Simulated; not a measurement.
Results of a calculation; reference values are marked as such.
Species: No24+. Configuration: [Xe] 4f14 5d10. Code: a radial shooting solver on a logarithmic mesh with Libxc functionals. Model: scalar-relativistic Kohn-Sham, PBE, spin-polarised, spherical densities, finite nucleus; Fermi nuclear charge, rms radius 5.9 fm (estimated from 0.836 A^(1/3) + 0.57 fm).

Unscreened Slater integrals over Kohn-Sham orbitals (eV). They are taken over the spin-up orbitals. Empty in this configuration: 6s.

F0(5d,5d): 37.309
F2(5d,5d): 19.844
F4(5d,5d): 13.713
F0(5d,5p): 38.983
F2(5d,5p): 20.633
G1(5d,5p): 25.963
G3(5d,5p): 16.544
F0(5d,5s): 40.677
G2(5d,5s): 18.396
F0(5d,4f): 46.668
F2(5d,4f): 13.776
F4(5d,4f): 6.9163
G1(5d,4f): 3.8644
G3(5d,4f): 4.1690
G5(5d,4f): 3.5355
F0(5d,6s): 29.197
G2(5d,6s): 5.0634
F0(5p,5p): 41.005
F2(5p,5p): 22.107
F0(5p,5s): 43.101
G1(5p,5s): 28.098
F0(5p,4f): 50.279
F2(5p,4f): 16.193
G2(5p,4f): 4.7990
G4(5p,4f): 4.5195
F0(5p,6s): 29.859
G1(5p,6s): 3.2805
F0(5s,5s): 45.751
F0(5s,4f): 54.923
G3(5s,4f): 6.3477
F0(5s,6s): 30.555
G0(5s,6s): 2.0445
F0(4f,4f): 84.575
F2(4f,4f): 44.267
F4(4f,4f): 28.748
F6(4f,4f): 20.987
F0(4f,6s): 33.372
G3(4f,6s): 1.6004
F0(6s,6s): 25.586

Run time: the run behind this took 0.31 s of wall time on one thread (processor not recorded).
